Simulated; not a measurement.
Task: The mean radii <r> (bohr) of the occupied orbitals of an atom or ion are listed with their occupations. All-electron calculation, Dirac Kohn-Sham, PBEsol, spin-unpolarised, spherical densities, point nucleus. Program: a radial shooting solver on a logarithmic mesh with Libxc functionals.

orbital  occ.      <r>
1s1/2       2  0.01528
2s1/2       2  0.06357
2p1/2       2  0.05197
2p3/2       4  0.06127
3s1/2       2   0.1653
3p1/2       2   0.1560
3p3/2       4   0.1729
3d3/2       4   0.1498
3d5/2       6   0.1549
4s1/2       2   0.3631
4p1/2       2   0.3633
4p3/2       4   0.3984
4d3/2       4   0.4001
4d5/2       6   0.4111
4f5/2       6   0.4148
4f7/2       8   0.4207
5s1/2       2   0.7886
5p1/2       2   0.8338
5p3/2       4   0.9190
5d3/2       4    1.091
5d5/2       6    1.125
6s1/2       2    1.812
6p1/2       1    2.034

Name the element and its charge. Open shells, if any, fill j = l - 1/2 first.

Result: Z = 85, astatine, charge +4: At4+ in [Hg] 6p1. The 1s radius gives Z: for a bare nucleus <r> = (2 gamma + 1)/(2Z) with gamma = sqrt(1 - (Z/c)^2), 0.01511 bohr for Z = 85, and screening makes it slightly larger (0.01528 here). The occupations add up to 81, and the charge is Z minus that.

Cost: the run behind this needed 0.17 s of wall time on one thread of Arm Neoverse V2. The host was shared, so the time is rough.
